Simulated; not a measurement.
Species: Fr58+. Configuration: [Ar] 3d10 4s1 (the NIST ground configuration). Method: scalar-relativistic Kohn-Sham, r2SCAN, spin-polarised, spherical densities, finite nucleus; open shells are filled with parallel spins first (spin-orbit coupling, left out, can overturn this in heavy ions); meta-GGA in the generalised Kohn-Sham scheme; Fermi nuclear charge, rms radius 5.6951 fm; computed with a radial shooting solver on a logarithmic mesh with Libxc functionals.

Normalised radial functions P(r) = r R(r), r in bohr:

| r | 3s up | 3p down | 3d down |
|---|---|---|---|
| 0.0005785 | 0.3351 | 0.0071 | 0.0000 |
| 0.0007295 | 0.3952 | 0.0104 | 0.0000 |
| 0.0009274 | 0.4665 | 0.0153 | 0.0001 |
| 0.00117 | 0.5442 | 0.0223 | 0.0001 |
| 0.001487 | 0.6335 | 0.0329 | 0.0002 |
| 0.001875 | 0.7266 | 0.0478 | 0.0004 |
| 0.002384 | 0.8267 | 0.0703 | 0.0008 |
| 0.003006 | 0.9214 | 0.1017 | 0.0015 |
| 0.003791 | 1.0051 | 0.1466 | 0.0029 |
| 0.004819 | 1.0663 | 0.2125 | 0.0054 |
| 0.006078 | 1.0823 | 0.3016 | 0.0099 |
| 0.007726 | 1.0294 | 0.4276 | 0.0186 |
| 0.009744 | 0.8839 | 0.5891 | 0.0338 |
| 0.01239 | 0.6094 | 0.8008 | 0.0621 |
| 0.01562 | 0.2101 | 1.0441 | 0.1100 |
| 0.0197 | -0.3081 | 1.3049 | 0.1911 |
| 0.02504 | -0.9065 | 1.5450 | 0.3293 |
| 0.03158 | -1.4204 | 1.6689 | 0.5386 |
| 0.04015 | -1.6903 | 1.5707 | 0.8573 |
| 0.05063 | -1.4954 | 1.1451 | 1.2735 |
| 0.06437 | -0.7006 | 0.3083 | 1.7896 |
| 0.08118 | 0.5399 | -0.7945 | 2.2897 |
| 0.1024 | 1.8654 | -1.9118 | 2.6516 |
| 0.1301 | 2.7571 | -2.6652 | 2.7109 |
| 0.1641 | 2.7753 | -2.6979 | 2.3706 |
| 0.2086 | 2.0260 | -2.0515 | 1.6890 |
| 0.2631 | 1.0776 | -1.1657 | 0.9544 |
| 0.3345 | 0.3791 | -0.4504 | 0.3846 |
| 0.4218 | 0.0880 | -0.1166 | 0.1082 |
| 0.532 | 0.0118 | -0.0178 | 0.0187 |
| 0.6763 | 0.0007 | -0.0013 | 0.0016 |
| 0.8529 | 0.0000 | 0.0000 | 0.0001 |

3s up: eigenvalue -7827.5 eV, 2 radial nodes at r = 0.0173, 0.0739 bohr, <r> = 0.157 bohr, 90 % of the charge inside 0.230 bohr. 3p down: eigenvalue -7005.1 eV, 1 radial node at r = 0.0690 bohr, <r> = 0.159 bohr, 90 % of the charge inside 0.237 bohr. 3d down: eigenvalue -6265.5 eV, 0 radial nodes, <r> = 0.144 bohr, 90 % of the charge inside 0.221 bohr.

The calculation behind this took 0.13 s of wall time on one thread (processor not recorded).
